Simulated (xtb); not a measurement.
xtb was given this input:
```
$ xtb mol.xyz --gfn 1 --chrg -1 --hess --json

# file mol.xyz
9

C     -0.00477750    -0.00846867     0.42733059
C     -0.00174017    -0.76951404    -0.83385328
C      0.02025666     0.75423460    -0.88448337
C     -0.02048610    -0.11308971     1.73328716
H     -0.90781767    -1.26894023    -1.19210447
H      0.89751813    -1.29434815    -1.17242457
H      0.93628317     1.22602460    -1.25140807
H     -0.87391678     1.25150097    -1.27114099
H     -0.01158415     0.90678977     2.23339151
```

### Question
What does this run give for the partial charges in atom order, zero-point energy, harmonic frequencies (imaginary ones negative)?

### Answer

The input geometry is not relaxed at GFN1-xTB (gradient norm 0.032 hartree/bohr), and xtb warns of this. The frequencies and zero-point energy are therefore those of this fixed geometry, not of a GFN1-xTB minimum.

```
Item                                                                                                                                                                Value
----------------------------------------------  -------------------------------------------------------------------------------------------------------------------------
partial charges in atom order                                                     C1 0.02, C2 -0.10, C3 -0.13, C4 -0.60, H5 -0.03, H6 -0.03, H7 -0.03, H8 -0.03, H9 -0.05
zero-point energy                                                                                                                                           43.6 kcal/mol
harmonic frequencies (imaginary ones negative)  340, 428, 715, 753, 812, 858, 970, 975, 1006, 1043, 1118, 1141, 1188, 1449, 1464, 1754, 2611, 2967, 2971, 2975, 2996 cm⁻¹
```
